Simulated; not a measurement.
Coupled-cluster diagnostics for cis-WO2(fmdMe)2 (C₆H₁₄N₄O₂W).

Geometry of the singlet (PBE-D4/def2-SVP):

```xyz
27

W     0.489   -0.885   -1.011
O    -0.257   -2.355   -1.553
O     1.945   -0.701   -1.936
N    -0.737   -0.846    1.028
C    -1.986   -0.578    1.677
C     0.367   -1.164    1.645
N     1.420   -1.318    0.813
C     2.755   -1.676    1.231
H    -2.315    0.469    1.483
H    -1.931   -0.719    2.781
H    -2.787   -1.241    1.285
H     0.469   -1.290    2.750
H     2.988   -2.738    0.998
H     2.880   -1.528    2.326
H     3.505   -1.050    0.707
N    -0.922    0.418   -1.842
C    -1.994    0.303   -2.802
C    -0.584    1.557   -1.198
N     0.426    1.409   -0.385
C     0.954    2.443    0.456
H    -1.609    0.248   -3.844
H    -2.683    1.173   -2.734
H    -2.580   -0.620   -2.618
H    -1.143    2.509   -1.357
H     0.854    2.168    1.530
H     0.438    3.419    0.305
H     2.039    2.594    0.264
```

In the def2 sets W takes a core potential; there is no spin–orbit coupling. Correlated methods freeze 12 core orbitals; core or outer-core shells of W are correlated, in sets that lack core-valence functions.

(1) Estimate the CCSD(T) correlation energy, the shares of MP2 and (T), T1 and the reference's ⟨S²⟩ for: charge 0, singlet, own geometry in def2-SVP; and the rough time on 2 threads of AMD EPYC 7R13 on a shared host and a share (18 GiB) of an NVIDIA H100 80GB HBM3.

## Answers

(1) 
```tsv
state	basis	correlation (eV)	MP2 share (%)	(T) share (%)	T1	⟨S²⟩ (pure)	wall time
charge 0, singlet, own geometry	def2-SVP	-65.670	95.2	4.4	0.020	0.00 (0.00)	19 s
```
Customary marks for T1 are 0.02 (closed shells), 0.045 (open shells) and about 0.05 (3d metals). T1 exceeds 0.02 in 1 of 1 rows and 0.045 in 0; the higher it lies, the less the single-reference result can be trusted.
